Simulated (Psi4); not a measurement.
CH3AlF2, charge +1, doublet, geometry from GFN2-xTB of the parent state (such geometries of metal compounds can be far from the true shape) (a state made from the parent by changing its charge; the spin is typed, not shown lowest).

Psi4 was given this input:
```
memory 2 GB

molecule {
1 2
  Al    0.05180306    0.04011766    0.00222470
  C    -1.50805595   -1.16573156   -0.06233932
  H    -1.30669362   -2.03874718   -0.68318980
  H    -2.37664668   -0.64890162   -0.46820696
  H    -1.76055472   -1.53755322    0.93063349
  F     0.01100760    1.60162551   -0.52911869
  F     1.52441362   -0.41295198    0.59199405
}

set basis sto-3g
set reference uks

energy('tpss')
print_variables()
```

**Question.** Predict the nuclear repulsion energy from TPSS/STO-3G (Psi4 1.11).

**Answer.** 154.8934 Eh

**Question.** What is the computed number of basis functions (TPSS/STO-3G)?

**Answer.** 27

**Question.** What total energy does TPSS/STO-3G give?

**Answer.** -475.6142 Eh

**Question.** Predict the <S^2> from TPSS/STO-3G.

**Answer.** 0.754

These values belong to the state on which the SCF converged, which isn't shown to be the lowest.
